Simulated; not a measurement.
# Nudged elastic band run: F5H3W

The input (input.yaml):

```yaml
crystal:
  periodic: [false, false, false]
  atoms:
    - { symbol: W, position_ang: [-0.089445, -0.20511, 0.119768] }
    - { symbol: H, position_ang: [-0.002943, -0.111705, 1.815027] }
    - { symbol: F, position_ang: [1.456474, -1.162089, 0.493321] }
    - { symbol: F, position_ang: [-0.642235, 1.604693, 0.271839] }
    - { symbol: F, position_ang: [-1.935737, -0.431626, 0.312945] }
    - { symbol: F, position_ang: [-0.345389, -1.637361, -1.055836] }
    - { symbol: H, position_ang: [0.829052, 0.600419, -1.064244] }
    - { symbol: F, position_ang: [1.710172, 1.411331, 1.037677] }
    - { symbol: H, position_ang: [1.178052, 2.179548, 0.976402] }
basis:
  gaussian: { orbitals: def2-SVP }
hamiltonian:
  xc: b3lyp
neb:
  order_check: false
  images: 9
  f_tol: 0.05
  max_iterations: 60
  final_atoms:
    - { symbol: W, position_ang: [0.39153963, 0.03730596, -0.28761836] }
    - { symbol: H, position_ang: [-0.60543212, 0.82958642, 2.74306] }
    - { symbol: F, position_ang: [1.64304573, -0.96258954, -1.23247809] }
    - { symbol: F, position_ang: [-0.02306286, 1.84706067, -0.41154221] }
    - { symbol: F, position_ang: [-1.45452323, -0.12156488, -0.1214638] }
    - { symbol: F, position_ang: [0.30583392, -1.45229042, 0.82747869] }
    - { symbol: H, position_ang: [-0.04892035, 0.12704231, -1.9177911] }
    - { symbol: F, position_ang: [1.8814279, 0.76019325, 0.5688354] }
    - { symbol: H, position_ang: [0.06809239, 1.18335624, 2.73841847] }
  initial_path:
    images:
      - { positions_ang: [[-0.089445, -0.20511, 0.119768], [-0.002943, -0.111705, 1.815027], [1.456474, -1.162089, 0.493321], [-0.642235, 1.604693, 0.271839], [-1.935737, -0.431626, 0.312945], [-0.345389, -1.637361, -1.055836], [0.829052, 0.600419, -1.064244], [1.710172, 1.411331, 1.037677], [1.178052, 2.179548, 0.976402]] }
      - { positions_ang: [[-0.07077898, -0.15900745, 0.0916473], [-0.01759647, -0.10464178, 1.86104323], [1.53544158, -0.93854001, 0.40412713], [-0.49975958, 1.65812395, 0.23201318], [-1.91729795, -0.3262709, 0.23255148], [-0.28878559, -1.67409726, -0.86754498], [0.67732916, 0.50233184, -1.1988882], [1.65639862, 1.41063902, 0.98658948], [1.08305021, 1.87956259, 1.16536038]] }
      - { positions_ang: [[-0.05211297, -0.11290491, 0.0635266], [-0.03224993, -0.09757855, 1.90705947], [1.61440916, -0.71499103, 0.31493326], [-0.35728415, 1.71155491, 0.19218736], [-1.8988589, -0.22091579, 0.15215795], [-0.23218219, -1.71083352, -0.67925395], [0.52560631, 0.40424468, -1.3335324], [1.60262525, 1.40994704, 0.93550195], [0.98804842, 1.57957718, 1.35431876]] }
      - { positions_ang: [[-0.03344695, -0.06680236, 0.03540591], [-0.0469034, -0.09051533, 1.9530757], [1.69337674, -0.49144204, 0.22573939], [-0.21480873, 1.76498586, 0.15236154], [-1.88041985, -0.11556069, 0.07176443], [-0.17557878, -1.74756978, -0.49096293], [0.37388347, 0.30615752, -1.4681766], [1.54885187, 1.40925506, 0.88441443], [0.89304663, 1.27959177, 1.54327713]] }
      - { positions_ang: [[-0.01478094, -0.02069982, 0.00728521], [-0.06155687, -0.08345211, 1.99909194], [1.77234433, -0.26789305, 0.13654552], [-0.07233331, 1.81841681, 0.11253572], [-1.86198081, -0.01020558, -0.0086291], [-0.11897537, -1.78430604, -0.3026719], [0.22216063, 0.20807036, -1.6028208], [1.4950785, 1.40856308, 0.83332691], [0.79804484, 0.97960635, 1.73223551]] }
      - { positions_ang: [[0.00388508, 0.02540273, -0.02083549], [-0.07621034, -0.07638888, 2.04510817], [1.85131191, -0.04434407, 0.04735164], [0.07014211, 1.87184776, 0.0727099], [-1.84354176, 0.09514952, -0.08902262], [-0.06237196, -1.82104231, -0.11438088], [0.07043778, 0.1099832, -1.737465], [1.44130512, 1.4078711, 0.78223938], [0.70304305, 0.67962094, 1.92119389]] }
      - { positions_ang: [[0.08141599, 0.02778338, -0.07419206], [-0.18205469, 0.10480618, 2.18469854], [1.80965867, -0.22799316, -0.2086143], [0.05150112, 1.86689034, -0.02414052], [-1.76573805, 0.05180664, -0.09551086], [0.01126921, -1.74729193, 0.07399104], [0.04656616, 0.11339502, -1.77353022], [1.52932968, 1.27833553, 0.73955859], [0.57605292, 0.780368, 2.0846388]] }
      - { positions_ang: [[0.1589469, 0.03016402, -0.12754864], [-0.28789905, 0.28600124, 2.3242889], [1.76800544, -0.41164225, -0.46458025], [0.03286012, 1.86193292, -0.12099095], [-1.68793435, 0.00846376, -0.10199909], [0.08491039, -1.67354155, 0.26236295], [0.02269453, 0.11680684, -1.80959544], [1.61735423, 1.14879996, 0.69687779], [0.44906279, 0.88111506, 2.24808372]] }
      - { positions_ang: [[0.23647781, 0.03254467, -0.18090521], [-0.3937434, 0.4671963, 2.46387927], [1.7263522, -0.59529135, -0.7205462], [0.01421913, 1.8569755, -0.21784137], [-1.61013064, -0.03487912, -0.10848733], [0.15855156, -1.59979117, 0.45073487], [-0.0011771, 0.12021866, -1.84566066], [1.70537879, 1.01926439, 0.65419699], [0.32207266, 0.98186212, 2.41152864]] }
      - { positions_ang: [[0.31400872, 0.03492531, -0.23426179], [-0.49958776, 0.64839136, 2.60346964], [1.68469896, -0.77894044, -0.97651215], [-0.00442186, 1.85201808, -0.31469179], [-1.53232694, -0.078222, -0.11497556], [0.23219274, -1.5260408, 0.63910678], [-0.02504873, 0.12363049, -1.88172588], [1.79340334, 0.88972882, 0.6115162], [0.19508253, 1.08260918, 2.57497355]] }
      - { positions_ang: [[0.39153963, 0.03730596, -0.28761836], [-0.60543212, 0.82958642, 2.74306], [1.64304573, -0.96258954, -1.23247809], [-0.02306286, 1.84706067, -0.41154221], [-1.45452323, -0.12156488, -0.1214638], [0.30583392, -1.45229042, 0.82747869], [-0.04892035, 0.12704231, -1.9177911], [1.8814279, 0.76019325, 0.5688354], [0.06809239, 1.18335624, 2.73841847]] }
```

Command:

```bash
$ dft run input.yaml --threads 4 --pin off --max-ram 5120MiB --backend cpu --events-out ev --progress --plain --runs-dir out
```

Output, in part (warnings, iteration lines, the closing report on the highest movable image, with atoms numbered from 0):

```
NEB end point (image 0): max|allowed force component| = 2.903e-2 eV/Å (the criterion of neb.relax_end_points is 1.000e-2)
NEB end point (image 10): max|allowed force component| = 2.813e-2 eV/Å (the criterion of neb.relax_end_points is 1.000e-2)
NEB iter   1: max|band force component| = 1.634e1 eV/Å  barrier→ = 8.7552 eV  barrier← = 9.7597 eV  Δτ_max = 0.2000 Å  (379 SCF iters)
NEB iter   2: max|band force component| = 6.310e0 eV/Å  barrier→ = 4.1424 eV  barrier← = 5.1469 eV  Δτ_max = 0.2000 Å  (367 SCF iters)
NEB iter   3: max|band force component| = 5.854e0 eV/Å  barrier→ = 2.0835 eV  barrier← = 3.0880 eV  Δτ_max = 0.2000 Å  (346 SCF iters)
NEB iter   4: max|band force component| = 1.821e0 eV/Å  barrier→ = 1.6858 eV  barrier← = 2.6903 eV  Δτ_max = 0.2000 Å  (330 SCF iters)
NEB iter   5: max|band force component| = 1.227e0 eV/Å  barrier→ = 1.3493 eV  barrier← = 2.3538 eV  Δτ_max = 0.2000 Å  (319 SCF iters)
NEB iter   6: max|band force component| = 1.767e0 eV/Å  barrier→ = 1.1558 eV  barrier← = 2.1603 eV  Δτ_max = 0.0999 Å  (330 SCF iters)
NEB iter   7: max|band force component| = 3.038e0 eV/Å  barrier→ = 1.0631 eV  barrier← = 2.0676 eV  Δτ_max = 0.0504 Å  (308 SCF iters)
NEB iter   8: max|band force component| = 7.536e-1 eV/Å  barrier→ = 1.0146 eV  barrier← = 2.0191 eV  Δτ_max = 0.1006 Å  (308 SCF iters)
NEB iter   9: max|band force component| = 7.977e-1 eV/Å  barrier→ = 0.9879 eV  barrier← = 1.9924 eV  Δτ_max = 0.0502 Å  (302 SCF iters)
NEB iter  10: max|band force component| = 9.815e-1 eV/Å  barrier→ = 0.8769 eV  barrier← = 1.8813 eV  Δτ_max = 0.0503 Å  (307 SCF iters)
NEB iter  11: max|band force component| = 1.117e0 eV/Å  barrier→ = 0.7855 eV  barrier← = 1.7900 eV  Δτ_max = 0.0999 Å  (306 SCF iters)
NEB iter  12: max|band force component| = 1.297e0 eV/Å  barrier→ = 0.6228 eV  barrier← = 1.6273 eV  Δτ_max = 0.2000 Å  (308 SCF iters)
NEB iter  13: max|band force component| = 9.968e-1 eV/Å  barrier→ = 0.6623 eV  barrier← = 1.6668 eV  Δτ_max = 0.2000 Å  (317 SCF iters)
NEB iter  14: max|band force component| = 1.137e0 eV/Å  barrier→ = 0.8661 eV  barrier← = 1.8706 eV  Δτ_max = 0.1027 Å  (318 SCF iters)
NEB iter  15: max|band force component| = 6.047e-1 eV/Å  barrier→ = 0.8086 eV  barrier← = 1.8131 eV  CI = image 3  Δτ_max = 0.1897 Å  (309 SCF iters)
NEB iter  16: max|band force component| = 1.727e0 eV/Å  barrier→ = 0.8106 eV  barrier← = 1.8151 eV  CI = image 3  Δτ_max = 0.1001 Å  (311 SCF iters)
NEB iter  17: max|band force component| = 1.839e0 eV/Å  barrier→ = 0.7341 eV  barrier← = 1.7386 eV  CI = image 3  Δτ_max = 0.1999 Å  (305 SCF iters)
NEB iter  18: max|band force component| = 1.857e0 eV/Å  barrier→ = 0.6556 eV  barrier← = 1.6601 eV  CI = image 3  Δτ_max = 0.1946 Å  (323 SCF iters)
NEB iter  19: max|band force component| = 1.130e0 eV/Å  barrier→ = 0.7838 eV  barrier← = 1.7882 eV  CI = image 3  Δτ_max = 0.2000 Å  (319 SCF iters)
NEB iter  20: max|band force component| = 1.197e0 eV/Å  barrier→ = 0.8458 eV  barrier← = 1.8503 eV  CI = image 3  Δτ_max = 0.0993 Å  (329 SCF iters)
NEB iter  21: max|band force component| = 6.519e-1 eV/Å  barrier→ = 0.7791 eV  barrier← = 1.7836 eV  CI = image 3  Δτ_max = 0.1003 Å  (311 SCF iters)
NEB iter  22: max|band force component| = 2.472e-1 eV/Å  barrier→ = 0.7607 eV  barrier← = 1.7652 eV  CI = image 3  Δτ_max = 0.1982 Å  (315 SCF iters)
NEB iter  23: max|band force component| = 2.433e-1 eV/Å  barrier→ = 0.7484 eV  barrier← = 1.7529 eV  CI = image 3  Δτ_max = 0.1975 Å  (313 SCF iters)
NEB iter  24: max|band force component| = 1.762e-1 eV/Å  barrier→ = 0.7427 eV  barrier← = 1.7472 eV  CI = image 3  Δτ_max = 0.2000 Å  (313 SCF iters)
NEB iter  25: max|band force component| = 1.803e-1 eV/Å  barrier→ = 0.7383 eV  barrier← = 1.7428 eV  CI = image 3  Δτ_max = 0.1004 Å  (318 SCF iters)
NEB iter  26: max|band force component| = 3.416e-1 eV/Å  barrier→ = 0.7284 eV  barrier← = 1.7329 eV  CI = image 3  Δτ_max = 0.0504 Å  (307 SCF iters)
NEB iter  27: max|band force component| = 3.664e-1 eV/Å  barrier→ = 0.7179 eV  barrier← = 1.7224 eV  CI = image 3  Δτ_max = 0.0504 Å  (309 SCF iters)
NEB iter  28: max|band force component| = 4.638e-1 eV/Å  barrier→ = 0.7060 eV  barrier← = 1.7105 eV  CI = image 3  Δτ_max = 0.1012 Å  (307 SCF iters)
NEB iter  29: max|band force component| = 5.722e-1 eV/Å  barrier→ = 0.6816 eV  barrier← = 1.6861 eV  CI = image 3  Δτ_max = 0.2000 Å  (303 SCF iters)
NEB iter  30: max|band force component| = 4.977e-1 eV/Å  barrier→ = 0.6451 eV  barrier← = 1.6496 eV  CI = image 3  Δτ_max = 0.2000 Å  (312 SCF iters)
NEB iter  31: max|band force component| = 4.855e-1 eV/Å  barrier→ = 0.5904 eV  barrier← = 1.5949 eV  CI = image 3  Δτ_max = 0.1965 Å  (319 SCF iters)
NEB iter  32: max|band force component| = 4.669e-1 eV/Å  barrier→ = 0.5624 eV  barrier← = 1.5669 eV  CI = image 3  Δτ_max = 0.1024 Å  (316 SCF iters)
NEB iter  33: max|band force component| = 4.940e-1 eV/Å  barrier→ = 0.5355 eV  barrier← = 1.5400 eV  CI = image 3  Δτ_max = 0.1015 Å  (306 SCF iters)
NEB iter  34: max|band force component| = 4.315e-1 eV/Å  barrier→ = 0.5648 eV  barrier← = 1.5693 eV  CI = image 3  Δτ_max = 0.1024 Å  (304 SCF iters)
NEB iter  35: max|band force component| = 3.516e-1 eV/Å  barrier→ = 0.5406 eV  barrier← = 1.5451 eV  CI = image 3  Δτ_max = 0.1011 Å  (310 SCF iters)
NEB iter  36: max|band force component| = 2.086e-1 eV/Å  barrier→ = 0.5373 eV  barrier← = 1.5417 eV  CI = image 3  Δτ_max = 0.1010 Å  (309 SCF iters)
NEB iter  37: max|band force component| = 2.920e-1 eV/Å  barrier→ = 0.5363 eV  barrier← = 1.5408 eV  CI = image 3  Δτ_max = 0.0505 Å  (306 SCF iters)
NEB iter  38: max|band force component| = 1.481e-1 eV/Å  barrier→ = 0.5361 eV  barrier← = 1.5406 eV  CI = image 3  Δτ_max = 0.0504 Å  (312 SCF iters)
NEB iter  39: max|band force component| = 1.148e-1 eV/Å  barrier→ = 0.5360 eV  barrier← = 1.5405 eV  CI = image 3  Δτ_max = 0.0501 Å  (313 SCF iters)
NEB iter  40: max|band force component| = 1.147e-1 eV/Å  barrier→ = 0.5359 eV  barrier← = 1.5404 eV  CI = image 3  Δτ_max = 0.0502 Å  (315 SCF iters)
NEB iter  41: max|band force component| = 9.054e-2 eV/Å  barrier→ = 0.5359 eV  barrier← = 1.5404 eV  CI = image 3  Δτ_max = 0.1014 Å  (306 SCF iters)
NEB iter  42: max|band force component| = 2.307e-1 eV/Å  barrier→ = 0.5359 eV  barrier← = 1.5404 eV  CI = image 3  Δτ_max = 0.0497 Å  (295 SCF iters)
NEB iter  43: max|band force component| = 1.508e-1 eV/Å  barrier→ = 0.5359 eV  barrier← = 1.5404 eV  CI = image 3  Δτ_max = 0.0505 Å  (301 SCF iters)
NEB iter  44: max|band force component| = 9.092e-2 eV/Å  barrier→ = 0.5359 eV  barrier← = 1.5404 eV  CI = image 3  Δτ_max = 0.0504 Å  (297 SCF iters)
NEB iter  45: max|band force component| = 8.692e-2 eV/Å  barrier→ = 0.5359 eV  barrier← = 1.5404 eV  CI = image 3  Δτ_max = 0.0505 Å  (293 SCF iters)
NEB iter  46: max|band force component| = 7.751e-2 eV/Å  barrier→ = 0.5359 eV  barrier← = 1.5404 eV  CI = image 3  Δτ_max = 0.0504 Å  (299 SCF iters)
NEB iter  47: max|band force component| = 1.478e-1 eV/Å  barrier→ = 0.5359 eV  barrier← = 1.5404 eV  CI = image 3  Δτ_max = 0.0250 Å  (283 SCF iters)
NEB iter  48: max|band force component| = 5.044e-2 eV/Å  barrier→ = 0.5359 eV  barrier← = 1.5404 eV  CI = image 3  Δτ_max = 0.0503 Å  (293 SCF iters)
NEB iter  49: max|band force component| = 4.986e-2 eV/Å  barrier→ = 0.5359 eV  barrier← = 1.5404 eV  CI = image 3  Δτ_max = 0.0000 Å  (571 SCF iters)
Total energy: -15452.08005351 eV, -567.8534681704 hartree
Atom 0 at     0.042106     0.167549    -0.021657 Å, force     0.000025     0.000007     0.000004 eV/Å
Atom 1 at     0.243814    -0.446374     1.747278 Å, force     0.000000    -0.000012     0.000011 eV/Å
Atom 2 at     1.711365    -0.663129    -0.116900 Å, force    -0.000005    -0.000002    -0.000007 eV/Å
Atom 3 at    -1.010685     0.544061    -1.521617 Å, force    -0.000001     0.000003    -0.000024 eV/Å
Atom 4 at    -1.253643     1.132669     0.890939 Å, force    -0.000010    -0.000014    -0.000002 eV/Å
Atom 5 at    -0.531021    -1.565289    -0.389335 Å, force    -0.000012     0.000009     0.000004 eV/Å
Atom 6 at     0.965218     1.269640    -0.906381 Å, force    -0.000006    -0.000001    -0.000002 eV/Å
Atom 7 at     1.194910     1.378998     1.361034 Å, force    -0.000008     0.000000    -0.000003 eV/Å
Atom 8 at     0.795936     0.429974     1.863537 Å, force     0.000016     0.000009     0.000019 eV/Å
Dipole moment:     0.060796     0.043596     0.187885 e Å
```

The forces met the threshold. The profile has 3 maxima (images 3, 5, 7) with wells between them (images 4, 6): this band takes more than one step, which may be the mechanism or a detour left from its start path. Neighbouring images differ by up to 1.5 eV, so the band resolves the path poorly. A vibrational analysis at the climbing image gives one clearly imaginary mode, 990i cm⁻¹: a first-order saddle point. The orbitals stay closed-shell, which can raise the energy where a bond breaks towards radicals; this wasn't checked here.

Final band (atoms are numbered from 1 in the order of the input):

| image | path coordinate (Å) | energy (kJ/mol) | W1–H2 (Å) | F8–H9 (Å) | H2–H9 (Å) |
| --- | --- | --- | --- | --- | --- |
| 0 | 0.00 | 0.0 | 1.70 | 0.94 | 2.71 |
| 1 | 1.86 | 22.8 | 1.68 | 0.96 | 2.94 |
| 2 | 3.71 | 23.2 | 1.70 | 0.96 | 2.27 |
| 3 | 5.57 | 51.7 | 1.88 | 1.15 | 1.04 |
| 4 | 7.26 | -96.1 | 3.03 | 2.70 | 0.76 |
| 5 | 8.95 | -91.3 | 4.00 | 4.28 | 0.76 |
| 6 | 10.65 | -95.0 | 3.71 | 4.06 | 0.76 |
| 7 | 12.35 | -93.0 | 3.90 | 2.95 | 0.76 |
| 8 | 14.05 | -93.2 | 3.99 | 2.94 | 0.76 |
| 9 | 15.76 | -94.9 | 3.87 | 3.01 | 0.76 |
| 10 | 17.46 | -96.9 | 3.29 | 2.86 | 0.76 |

Time of the run: 19 min on 4 threads of Intel(R) Xeon(R) Platinum 8375C CPU @ 2.90GHz (Ice Lake), on a shared host, peak memory 0.44 GiB.
